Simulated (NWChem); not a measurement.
```json
[
 {"": "A", "SMILES": "OB(I)I", "formula": "BHOI2", "geometry optimised at": "PBE-D3(BJ)/def2-SVP"},
 {"": "B", "SMILES": "[NH2][Ga]([Cl])[Cl]", "formula": "GaNH2Cl2", "geometry optimised at": "PBE0/def2-SVP"},
 {"": "C", "SMILES": "[Cl][GaH2]", "formula": "GaH2Cl", "geometry optimised at": "B3LYP/6-31G* (spherical d)"},
 {"": "D", "SMILES": "B[AsH2]", "formula": "BAsH4", "geometry optimised at": "PBE0/def2-SVP"}
]
```

### Question
Rank by dipole moment, lowest first, as NWChem gives it at BHandHLYP/def2-TZVP; def2 core potentials past Kr. Flexible species stand in one conformer each, which need not be the lowest.

### Answer
D (0.46 D), A (1.69 D), C (2.22 D), B (2.67 D)
